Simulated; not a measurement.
Results of a calculation; reference values are marked as such.
Neutral californium, configuration [Xe] 4f14 5d10 5f10.5 6s1.5 6p6 7s2 (fractional occupations, a model configuration). Level of theory: Dirac Kohn-Sham, LDA (Slater exchange, Perdew-Wang correlation), spin-unpolarised, spherical densities, finite nucleus; open shells fill j = l - 1/2 first; Fermi nuclear charge, rms radius 5.84 fm (estimated from 0.836 A^(1/3) + 0.57 fm) (a radial shooting solver on a logarithmic mesh with Libxc functionals).

Normalised radial functions P(r) = r R(r) (large component), r in bohr:

```
   r/bohr * 5d5/2 (the largest magnitude, 1.32, reaches the edge; | marks zero)
0.0006014                             *
0.0008282                             *
 0.001141                             *
 0.001583                             *
  0.00218                             *
 0.003003                             *
 0.004135                             *
 0.005695                             *
 0.007842                             *
  0.01089                             *
  0.01499                             |*
  0.02065                             | *
  0.02843                             |  *
  0.03916                             |    *
  0.05392                             |        *
  0.07426                             |          *
   0.1031                             |        *
    0.142                             |*
   0.1955                  *          |
   0.2692              *              |
   0.3708                          *  |
   0.5106                             |                *
   0.7088                             |                          *
   0.9761                             |                   *
    1.344                             |        *
    1.851                             | *
    2.549                             *
    3.511                             *
    4.873                             *
    6.711                             *
    9.242                             *
    12.73                             *
```

5d5/2: eigenvalue -120.29 eV, 2 radial nodes at r = 0.146, 0.391 bohr, <r> = 0.787 bohr, 90 % of the charge inside 1.14 bohr.

Time and hardware: the calculation behind this took 0.3 s of wall time on one thread (processor not recorded).
